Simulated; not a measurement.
The numbers below are computed, except where a source is named.
Pa I, configuration [Rn] 5f2 6d1 7s2.

Level of theory: scalar-relativistic Kohn-Sham, HCTH/407, spin-polarised, spherical densities, finite nucleus; open shells are filled with parallel spins first (spin-orbit coupling, left out, can overturn this in heavy ions); Fermi nuclear charge, rms radius 5.6995 fm (a radial shooting solver on a logarithmic mesh with Libxc functionals).

Energy parts (eV):
| part | energy |
|---|---|
| total | -740281.26 |
| kinetic | 865448.37 |
| electron-nucleus | -1869256.69 |
| Hartree | 276513.12 |
| exchange-correlation | -12986.06 |

Orbitals (lengths in bohr, moments of r in powers of bohr):
| orbital | occ. | eigenvalue (eV) | <r> |
|---|---|---|---|
| 1s down | 1 | -112860.1 | 0.01388 |
| 1s up | 1 | -112860.1 | 0.01388 |
| 2s up | 1 | -21031.84 | 0.05828 |
| 2s down | 1 | -21031.83 | 0.05828 |
| 2p up | 3 | -17558.15 | 0.05412 |
| 2p down | 3 | -17558.14 | 0.05412 |
| 3s up | 1 | -5293.736 | 0.1503 |
| 3s down | 1 | -5293.564 | 0.1503 |
| 3p up | 3 | -4325.806 | 0.1542 |
| 3p down | 3 | -4325.628 | 0.1542 |
| 3d up | 5 | -3468.799 | 0.1402 |
| 3d down | 5 | -3468.655 | 0.1402 |
| 4s up | 1 | -1340.138 | 0.3259 |
| 4s down | 1 | -1340.015 | 0.3259 |
| 4p up | 3 | -1023.316 | 0.3504 |
| 4p down | 3 | -1023.212 | 0.3504 |
| 4d up | 5 | -698.7133 | 0.3638 |
| 4d down | 5 | -698.6008 | 0.3637 |
| 4f up | 7 | -352.4871 | 0.3614 |
| 4f down | 7 | -352.3148 | 0.3613 |
| 5s up | 1 | -295.9330 | 0.6817 |
| 5s down | 1 | -295.3181 | 0.6810 |
| 5p up | 3 | -198.5762 | 0.7671 |
| 5p down | 3 | -197.7334 | 0.7660 |
| 5d up | 5 | -94.6768 | 0.9046 |
| 5d down | 5 | -93.5510 | 0.9026 |
| 6s up | 1 | -46.6170 | 1.506 |
| 6s down | 1 | -45.1168 | 1.507 |
| 6p up | 3 | -23.2643 | 1.854 |
| 6p down | 3 | -21.8407 | 1.857 |
| 7s up | 1 | -4.4341 | 4.082 |
| 7s down | 1 | -3.7137 | 4.356 |
| 5f up | 2 | -3.4096 | 1.566 |
| 6d up | 1 | -2.8414 | 3.219 |
| 5f down | 0 | -1.9893 | 1.594 |
| 6d down | 0 | -1.8228 | 3.577 |

The highest occupied level is 6d up at -2.841 eV. For comparison, the ionisation energy in NIST's Atomic Spectra Database is 5.9 eV (semi-empirical). In exact Kohn-Sham theory the highest level is minus the ionisation energy, but local and semilocal functionals leave it too shallow, through self-interaction and a potential that decays too fast; potentials with the right tail come closer. Summed over all electrons, <r^2> = 107.0 bohr^2, which gives a Langevin (diamagnetic) susceptibility term of -84.7 x 10^-6 cm^3/mol. The density falls to 0.001 e/bohr^3 at r = 5.38 bohr. Spin moment in Bohr magnetons: 3.

Run time: the run behind this needed 0.29 s of wall time on one thread (processor not recorded).
